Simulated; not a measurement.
Molecule: C$_{3}$H, charge -1, multiplicity 1. It need not be the lowest isomer of its formula. SMILES: [C][C][CH-]

Atoms: C1, C2, C3, H4. Bonds: C1-C2, C1-H4, C2-C3.

Optimised bond lengths (Å) and angles (degrees) at several levels: HF/def2-TZVP with the program; SVWN5/def2-TZVP with the program; r2SCAN/def2-TZVP with the program; B3LYP-D3(BJ)/def2-TZVP with the program; PBE0/def2-TZVP with the program; wB97X-V/def2-TZVP with the program; MP2/def2-TZVP with the program.

| coordinate | HF/def2-TZVP | SVWN5/def2-TZVP | r2SCAN/def2-TZVP | B3LYP-D3(BJ)/def2-TZVP | PBE0/def2-TZVP | wB97X-V/def2-TZVP | MP2/def2-TZVP |
|---|---|---|---|---|---|---|---|
| C1-C2 | 1.342 | 1.338 | 1.344 | 1.344 | 1.343 | 1.348 | 1.357 |
| C1-H4 | 1.098 | 1.122 | 1.114 | 1.111 | 1.112 | 1.112 | 1.111 |
| C2-C3 | 1.260 | 1.283 | 1.283 | 1.277 | 1.279 | 1.275 | 1.281 |
| C2-C1-H4 | 108.9 | 110.5 | 109.7 | 109.9 | 109.4 | 108.4 | 109.0 |
| C1-C2-C3 | 177.0 | 174.3 | 174.1 | 174.8 | 174.9 | 176.0 | 174.1 |
